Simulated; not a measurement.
All-electron atom: Rf+ in [Rn] 5f14 7s2 7p1 (not the ground configuration).

Method: Dirac Kohn-Sham, PBE, spin-unpolarised, spherical densities, point nucleus; open shells fill j = l - 1/2 first; computed with a radial shooting solver on a logarithmic mesh with Libxc functionals.

Energy parts (Ry):
part                        energy
total                  -77557.3376
kinetic                104086.2388
electron-nucleus      -208660.8393
Hartree                 28230.3146
exchange-correlation    -1213.0518

Orbitals (lengths in bohr, moments of r in powers of bohr):
orbital,occ.,eigenvalue (Ry),<r>
1s1/2,2,-11597.79,0.01119
2s1/2,2,-2275.877,0.04609
2p1/2,2,-2200.650,0.03659
2p3/2,4,-1670.687,0.04864
3s1/2,2,-596.5252,0.1211
3p1/2,2,-562.8073,0.1129
3p3/2,4,-436.8050,0.1344
3d3/2,4,-387.0539,0.1151
3d5/2,6,-363.7279,0.1211
4s1/2,2,-163.1087,0.2607
4p1/2,2,-147.4844,0.2574
4p3/2,4,-112.6804,0.2977
4d3/2,4,-89.04910,0.2904
4d5/2,6,-83.04840,0.3016
4f5/2,6,-51.91824,0.2827
4f7/2,8,-50.21332,0.2880
5s1/2,2,-39.22925,0.5250
5p1/2,2,-32.66599,0.5390
5p3/2,4,-23.34448,0.6225
5d3/2,4,-14.00114,0.6734
5d5/2,6,-12.64525,0.7010
6s1/2,2,-6.47932,1.140
6p1/2,2,-4.44506,1.255
6p3/2,4,-2.91620,1.520
5f5/2,6,-2.19058,0.9257
5f7/2,8,-1.97082,0.9546
7s1/2,2,-1.01232,2.952
7p1/2,1,-0.64213,3.587
7p3/2,0,-0.49267,4.282

The highest occupied level is 7p1/2 at -8.737 eV. Summed over all electrons, <r^2> = 77.59 bohr^2, which gives a Langevin (diamagnetic) susceptibility term of -61.5 x 10^-6 cm^3/mol. The density falls to 0.001 e/bohr^3 at r = 4.80 bohr.

Cost: the calculation behind this took 0.26 s (wall time) on one thread (processor not recorded).
